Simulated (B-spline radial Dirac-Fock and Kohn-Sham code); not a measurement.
**Core and valence levels of Np⁴⁴⁺**

System: neptunium as Np⁴⁴⁺, configuration 1s2 2s2 2p6 3s2 3p6 3d10 4s2 4p6 4d10 4f3; nuclear rms radius 5.7436 fm (A = 237).

These are calculated numbers from an atomic code on a B-spline grid; the model is Dirac-Fock (average of configuration) total-energy differences with a finite nucleus, the Breit interaction including its frequency dependence, and self-energy and vacuum-polarisation corrections. Correlation and solid-state effects are left out. Energies are counted from the vacuum level.

All terms are in eV, carry their sign (relaxation lowers the binding energy) and add up to the binding energy; ⟨r⟩ is the mean radius of the orbital in the initial state.

```csv
subshell,−ε (Koopmans),relaxation,Breit,self-energy,vacuum polarisation,binding energy,⟨r⟩ (bohr)
K,121458.4,-77.63,-499.06,-356.71,90.53,120615.6,0.013
L1,24523.0,-35.98,-63.35,-58.75,14.39,24379.3,0.056
L2,23697.2,-41.74,-104.17,-5.48,1.76,23547.6,0.045
L3,19653.5,-35.63,-55.82,-5.45,-0.42,19556.2,0.055
M1,7696.8,-12.36,-13.39,-14.01,3.42,7660.5,0.144
M2,7325.1,-13.65,-21.94,-1.70,0.47,7288.3,0.135
M3,6368.9,-11.30,-11.31,-1.51,-0.12,6344.7,0.153
M4,5790.1,-14.06,-9.84,0.83,-0.14,5766.9,0.132
M5,5598.6,-13.22,-6.72,0.35,-0.13,5578.9,0.137
N1,3246.8,-2.32,-3.97,-4.22,1.03,3237.3,0.300
N2,3076.7,-2.48,-6.35,-0.50,0.15,3067.5,0.296
N3,2788.2,-1.94,-3.15,-0.46,-0.04,2782.6,0.325
N4,2518.4,-2.21,-2.59,0.23,-0.04,2513.8,0.315
N5,2462.0,-2.01,-1.68,0.09,-0.04,2458.4,0.323
"N6,7",2144.2,-2.49,-0.42,0.18,-0.03,2141.4,0.299
```

For the deepest level, K (1s), the Breit terms make up -0.414 % of the binding energy, QED -0.221 % and orbital relaxation -0.064 %.

Spin-orbit splittings: 2p 3991.3 eV, 3p 943.6 eV, 3d 188.0 eV, 4p 284.9 eV, 4d 55.42 eV.

Going to the tabulated ground configuration of the next ion removes an electron from N6,7 (4f), computed at 2141.4 eV. NIST lists 2140 ± 110 eV as the ionisation energy of this species (theoretical), -1.42 eV from the computed value, within the stated uncertainty.
